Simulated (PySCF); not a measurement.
thioethanol (C2H6S), singlet, geometry from GFN2-xTB; PBE/def2-SVP, IEF-PCM(chloroform) (PySCF).

The PySCF input:
```python
from pyscf import gto, scf, dft, solvent

mol = gto.Mole()
mol.atom = '''
    C     1.52061639    0.69110205   -0.00537013
    C     0.01160357    0.83116525    0.00317706
    S    -0.76180616   -0.83788851    0.00077464
    H    -2.02039087   -0.40414507    0.00913826
    H    -0.33041049    1.34965505    0.89884698
    H    -0.33986788    1.35660473   -0.88474809
    H     1.98452811    1.67524859   -0.00399531
    H     1.85553895    0.14418625    0.87317856
    H     1.84618103    0.15106283   -0.89165625
'''
mol.basis = 'def2-svp'
mol.verbose = 4
mol.build()

mf = dft.RKS(mol)
mf.xc = 'pbe'
mf = mf.PCM()
mf.with_solvent.method = 'IEF-PCM'
mf.with_solvent.eps = 4.7113
mf.kernel()
```

The log (banner, timings and long lists left out):

```
PySCF version 2.14.0

[INPUT] verbose = 4
[INPUT] num. atoms = 9
[INPUT] num. electrons = 34
[INPUT] charge = 0
[INPUT] spin (= nelec alpha-beta = 2S) = 0
[INPUT] symmetry False subgroup None
[INPUT] Mole.unit = angstrom
[INPUT] Symbol           X                Y                Z      unit          X                Y                Z       unit  Magmom
[INPUT]  1 C      1.520616390000   0.691102050000  -0.005370130000 AA    2.873548517625   1.305993598625  -0.010148074953 Bohr   0.0
[INPUT]  2 C      0.011603570000   0.831165250000   0.003177060000 AA    0.021927569367   1.570674686756   0.006003773281 Bohr   0.0
[INPUT]  3 S     -0.761806160000  -0.837888510000   0.000774640000 AA   -1.439605002407  -1.583379806820   0.001463857445 Bohr   0.0
[INPUT]  4 H     -2.020390870000  -0.404145070000   0.009138260000 AA   -3.817985408872  -0.763723496893   0.017268808655 Bohr   0.0
[INPUT]  5 H     -0.330410490000   1.349655050000   0.898846980000 AA   -0.624385334783   2.550478407136   1.698574620092 Bohr   0.0
[INPUT]  6 H     -0.339867880000   1.356604730000  -0.884748090000 AA   -0.642257211737   2.563611398990  -1.671931579332 Bohr   0.0
[INPUT]  7 H      1.984528110000   1.675248590000  -0.003995310000 AA    3.750214614401   3.165761025664  -0.007550041683 Bohr   0.0
[INPUT]  8 H      1.855538950000   0.144186250000   0.873178560000 AA    3.506460428963   0.272472523428   1.650068336242 Bohr   0.0
[INPUT]  9 H      1.846181030000   0.151062830000  -0.891656250000 AA    3.488776523067   0.285467376302  -1.684986109757 Bohr   0.0

nuclear repulsion = 107.456706466105
number of shells = 38
number of NR pGTOs = 126
number of NR cGTOs = 76
basis = def2-svp
ecp = {}

******** <class 'pyscf.solvent._attach_solvent.PCMRKS'> ********
method = PCMRKS
initial guess = minao
damping factor = 0
level_shift factor = 0
DIIS = <class 'pyscf.scf.diis.CDIIS'>
diis_start_cycle = 1
diis_space = 8
diis_damp = 0
SCF conv_tol = 1e-09
SCF conv_tol_grad = None
SCF max_cycles = 50
direct_scf = True
direct_scf_tol = 1e-13
XC library pyscf.dft.libxc version 7.1.2
    S. Lehtola, C. Steigemann, M. J. T. Oliveira, and M. A. L. Marques,  SoftwareX 7, 1–5 (2018)
XC functionals = pbe
    J. P. Perdew, K. Burke, and M. Ernzerhof,  Phys. Rev. Lett. 77, 3865 (1996)
    J. P. Perdew, K. Burke, and M. Ernzerhof,  Phys. Rev. Lett. 78, 1396 (1997)
    J. P. Perdew, K. Burke, and M. Ernzerhof,  Phys. Rev. Lett. 77, 3865 (1996)
    J. P. Perdew, K. Burke, and M. Ernzerhof,  Phys. Rev. Lett. 78, 1396 (1997)
radial grids:
    Treutler-Ahlrichs [JCP 102, 346 (1995); DOI:10.1063/1.469408] (M4) radial grids

becke partition: Becke, JCP 88, 2547 (1988); DOI:10.1063/1.454033
pruning grids: <function nwchem_prune>
grids dens level: 3
symmetrized grids: False
atomic radii adjust function: <function treutler_atomic_radii_adjust>
small_rho_cutoff = 0
******** <class 'pyscf.solvent.pcm.PCM'> (In testing) ********

WARN: PCM is an experimental feature. It is still in testing.
Features and APIs may be changed in the future.

lebedev_order = 29 (302 grids per sphere)
eps = 4.7113
frozen = False
Set gradient conv threshold to 3.16228e-05
Initial guess from minao.
tot grids = 105968
PCM E_diel = -0.00027204625663251
Solvent Energy = -0.00027204625663251
init E= -477.510863413621
  HOMO = -0.25941450317203  LUMO = -0.0397477705680953  gap/eV = 5.97744
PCM E_diel = -0.00490195945408821
Solvent Energy = -0.00490195945408821
cycle= 1 E= -477.499002349824  delta_E= 0.0119  |g|= 0.354  |ddm|= 2.84
  HOMO = -0.159716554034846  LUMO = 0.0305607998342032  gap/eV = 5.17771
PCM E_diel = -0.00334233275059272
Solvent Energy = -0.00334233275059272
cycle= 2 E= -477.463950415812  delta_E= 0.0351  |g|= 0.509  |ddm|= 0.951
  HOMO = -0.186383889512119  LUMO = 0.00881957785306708  gap/eV = 5.31176
PCM E_diel = -0.00315325398941391
Solvent Energy = -0.00315325398941391
cycle= 3 E= -477.535810723464  delta_E= -0.0719  |g|= 0.059  |ddm|= 0.532
  HOMO = -0.194788828845591  LUMO = 0.00521643416967832  gap/eV = 5.44242
PCM E_diel = -0.00354987883108209
Solvent Energy = -0.00354987883108209
cycle= 4 E= -477.536699627759  delta_E= -0.000889  |g|= 0.0212  |ddm|= 0.108
  HOMO = -0.194262935894872  LUMO = 0.0050749805991428  gap/eV = 5.42426
PCM E_diel = -0.00340297871693334
Solvent Energy = -0.00340297871693334
cycle= 5 E= -477.536812184922  delta_E= -0.000113  |g|= 0.00686  |ddm|= 0.0262
  HOMO = -0.193872499834089  LUMO = 0.00538192427319029  gap/eV = 5.42199
PCM E_diel = -0.0034100951245455
Solvent Energy = -0.0034100951245455
cycle= 6 E= -477.536823812082  delta_E= -1.16e-05  |g|= 0.00107  |ddm|= 0.00725
  HOMO = -0.194039300614103  LUMO = 0.00529182576769527  gap/eV = 5.42408
PCM E_diel = -0.00341721940388048
Solvent Energy = -0.00341721940388048
cycle= 7 E= -477.536824120129  delta_E= -3.08e-07  |g|= 0.000194  |ddm|= 0.00154
  HOMO = -0.194020158749693  LUMO = 0.0053003163666725  gap/eV = 5.42379
PCM E_diel = -0.00341582646794765
Solvent Energy = -0.00341582646794765
cycle= 8 E= -477.536824130991  delta_E= -1.09e-08  |g|= 4.78e-05  |ddm|= 0.000329
  HOMO = -0.194020046217007  LUMO = 0.00529980373685657  gap/eV = 5.42377
PCM E_diel = -0.00341606817745395
Solvent Energy = -0.00341606817745395
cycle= 9 E= -477.536824131793  delta_E= -8.01e-10  |g|= 5.21e-06  |ddm|= 7.3e-05
  HOMO = -0.194020592262394  LUMO = 0.00529924711316054  gap/eV = 5.42377
PCM E_diel = -0.00341599184977365
Solvent Energy = -0.00341599184977365
Extra cycle  E= -477.536824131795  delta_E= -2.16e-12  |g|= 4.99e-06  |ddm|= 1.23e-05
converged SCF energy = -477.536824131795
```
